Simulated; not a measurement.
Ga(Cl)(Me)(OH) (CH4ClGaO), SMILES [CH3][Ga]([OH])[Cl].

Geometry: TPSSh-D3(BJ)/def2-SVP. The structure was generated by enumeration; whether it is a known compound was not checked. Other conformers were not sampled.

Two levels are set side by side: PBE/def2-SVPD and PBE0/def2-SVPD. Energy differences of separate SCF runs at the same geometry; the states with an electron removed or added have multiplicity 2 and 2. Differences are taken from unrounded values.

```tsv
quantity	PBE0
vertical ionisation energy (eV)	10.90
vertical singlet–triplet gap (eV)	6.26
```

Task: What does PBE give, and how far is it from PBE0? (An estimate is asked for; the answer gives what the named calculation found.)

Result: 
| quantity | PBE | PBE minus PBE0 |
|---|---|---|
| vertical ionisation energy (eV) | 10.45 | -0.45 |
| vertical singlet–triplet gap (eV) | 5.67 | -0.59 |
